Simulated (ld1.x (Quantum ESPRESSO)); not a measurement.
Logarithmic derivatives: plutonium, ultrasoft

```json
{
  "Element": "Pu (Z = 94)",
  "Generator": "ld1.x (Quantum ESPRESSO) 7.5",
  "Type": "ultrasoft",
  "Functional": "LDA (PZ)",
  "Relativity": "scalar-relativistic",
  "Frozen core": "[Xe] 4f14 5d10",
  "Valence charge": "16",
  "Reference configuration": "5f6 6s2 6p6 6d0 7s1.5 7p0 (charge +0.5)",
  "Partial waves": "6s (bound): rcut 1.85, rcutus 2.25 bohr; 7s (bound): rcut 1.85, rcutus 2.25 bohr; 6p (bound): rcut 2.30, rcutus 3.10 bohr; 7p (bound, empty): rcut 2.30, rcutus 3.10 bohr; 6d (bound, empty): rcut 2.85, rcutus 3.85 bohr; 6d channel at 0.85 Ry: rcut 2.85, rcutus 3.85 bohr; 5f (bound): rcut 1.15, rcutus 1.40 bohr; 5f channel at 0.1 Ry: rcut 1.15, rcutus 1.40 bohr",
  "Local potential": "all-electron potential smoothed inside 2.20 bohr (lloc = -1)",
  "Core correction": "none",
  "Augmentation charge": "built from norm-conserving waves at rcut, not smoothed further"
}
```

The phase is arctan(r·u′/u) with u = r·R(r), unwrapped; energies in Ry, scanned from -6 to 5 Ry. A pole is an energy at which the radial function vanishes at the test radius. The pseudo phase is shifted by a multiple of π to meet the all-electron one at the reference energy, and phase errors are pseudo minus all-electron; the curves can meet again beyond the range given. Levels narrower than the energy grid can be missing from the lists of poles.

```
channel  radius (bohr)  reference energy (Ry)  poles, all-electron             poles, pseudo  unbroken range about the reference energy with phases within 0.05 rad  phase error 1 Ry above the reference energy (rad)
      s           4.21                  -0.48    -3.84, 0.13, 3.60  -3.91, -3.55, 0.47, 4.36                                       not even at the reference energy                                             +0.097
      p           4.21                  -0.22    -1.86, 1.01, 4.85         -1.93, 0.69, 3.04                                       not even at the reference energy                                             -0.126
      d           4.21                  -0.31          -0.05, 2.51        -1.01, -0.07, 1.19                                       not even at the reference energy                                             +0.254
      f           4.21                  -0.37    -0.36, 1.66, 4.79         -0.44, 1.60, 4.75                                       not even at the reference energy                                             -0.244
```

An occupied level of the Bessel-basis test differs from the generator's by 1.01 Ry, so cutoffs and ghosts were not judged. Its overlap operator is not positive definite in a basis up to 400 Ry (lowest eigenvalue p -0.21, d -1.05), so the file is unfit for use: the generalised eigenproblem breaks down once the basis is large enough, and its test numbers describe a broken file. The potential misses its own reference levels by up to 1.1 eV, so it is not fit for use.

Phases in the f channel:

| E (Ry) | all-electron | pseudo |
| --- | --- | --- |
| -6.00 | 1.475 | 1.474 |
| -5.48 | 1.470 | 1.470 |
| -4.96 | 1.466 | 1.465 |
| -4.44 | 1.460 | 1.459 |
| -3.92 | 1.453 | 1.452 |
| -3.40 | 1.444 | 1.444 |
| -2.88 | 1.434 | 1.433 |
| -2.36 | 1.420 | 1.419 |
| -1.84 | 1.402 | 1.400 |
| -1.32 | 1.374 | 1.371 |
| -0.80 | 1.323 | 1.316 |
| -0.28 | -1.800 | -1.849 |
| 0.24 | -2.124 | -2.178 |
| 0.76 | -3.932 | -4.073 |
| 1.28 | -4.593 | -4.615 |
| 1.80 | -4.745 | -4.758 |
| 2.32 | -4.874 | -4.895 |
| 2.84 | -5.306 | -5.479 |
| 3.36 | -7.465 | -7.526 |
| 3.88 | -7.734 | -7.746 |
| 4.40 | -7.815 | -7.821 |
| 4.92 | -7.865 | -7.869 |

The run behind this took 3.1 s of wall time on one thread (processor not recorded).
